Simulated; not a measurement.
Results of a calculation; reference values are marked as such.
Yb2+, configuration [Kr] 4d10 4f14 5s1 5p6 5d1 (not the ground configuration). Code: a radial shooting solver on a logarithmic mesh with Libxc functionals. Model: scalar-relativistic Kohn-Sham, PBE, spin-polarised, spherical densities, finite nucleus; open shells are filled with parallel spins first (spin-orbit coupling, left out, can overturn this in heavy ions); Fermi nuclear charge, rms radius 5.3108 fm.

X-ray form factor f0, the Fourier transform of the density (f0(0) = 68):

sin(theta)/lambda (1/angstrom),f0 (electrons)
0.05,67.293
0.1,65.328
0.15,62.478
0.2,59.145
0.25,55.649
0.3,52.206
0.4,45.904
0.5,40.544
0.6,35.996
0.8,28.727
1,23.451
1.25,19.142
1.5,16.495
2,13.009

The run behind this took 0.38 s (wall time) on one thread (processor not recorded).
